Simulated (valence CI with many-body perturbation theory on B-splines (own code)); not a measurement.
**Rf II: what the settings do**

Computed by valence CI with perturbative core correlation (CI+MBPT): three valence electrons over a frozen Dirac-Fock core [Rn] 5f14, radial functions for each j: 6 s, 6 p, 5 d, 5 f, 1 g, with the one-electron correlation potential Σ1, the two-electron term Σ2, the three-electron term Σ3, Breit, model QED; selected CI, second order for the rest, scaled by the run's own slope (own B-spline code, finite nucleus).

With an open or low-lying d shell, typical errors are a few hundred cm⁻¹, and configurations can be misplaced against each other by 1,000 to 3,000.

The reference run has the lowest level 6d7s² ²D_3/2 and an ionisation energy of 14.4900 eV. Its largest variational space holds 5267 state functions.

Names give the largest LS component (configuration and term), which can be under half, so a name can repeat, a term be missing and a line seem to break the LS rules; names also repeat where a configuration has a term twice.

Changed runs:
A. scale of Σ1 1 → 1.1
B. factor on the speed of light 1 → 10; QED terms on → off; Breit term on → off
C. three-electron term on → off; scale of Σ2 1 → 0.8
D. Davidson iteration limit 60 → 3 (bad on purpose)

Excitation energies of the reference run in cm⁻¹, and shifts in cm⁻¹:

| Level | Reference | A | C | D |
| --- | --- | --- | --- | --- |
| 6d7s² ²D_5/2 | 6591 | +164 | +7.7 | 0 |
| 6d²7s ⁴F_3/2 | 13901 | -179 | +434 | 0 |
| 6d²7s ⁴F_5/2 | 15894 | -120 | +400 | 0 |
| 7s²7p ²P°_1/2 | 19094 | +397 | -954 | 0 |
| 6d²7s ⁴F_7/2 | 19405 | -7.2 | +393 | 0 |
| 6d²7s ⁴P_1/2 | 22680 | -81 | +195 | 0 |
| 6d²7s ⁴F_9/2 | 23015 | +84 | +347 | 0 |
| 6d²7s ⁴P_5/2 | 24919 | -15 | +207 | +0.1 |
| 6d²7s ⁴P_3/2 | 25460 | +11 | +263 | 0 |
| 6d²7s ²F_5/2 | 27728 | +16 | +210 | 0 |
| 6d²7s ²D_3/2 | 28171 | -13 | +262 | +0.1 |
| 6d7s7p ⁴F°_3/2 | 28706 | +234 | -699 | 0 |
| Ionisation energy (eV) | 14.4900 | +0.1139 | -0.0078 | 0 |

Run B ends with another lowest level, 6d³ ⁴F_3/2, and an ionisation energy of 13.1065 eV.

Run D: The Davidson iterations stopped at their limit.

Time and hardware: 5 timed runs behind this (1 unconverged or failed) lasted 2.3 to 2.4 min of wall time each (median 2.3 min), on one thread of Arm Neoverse N1. The hosts were shared with other jobs.
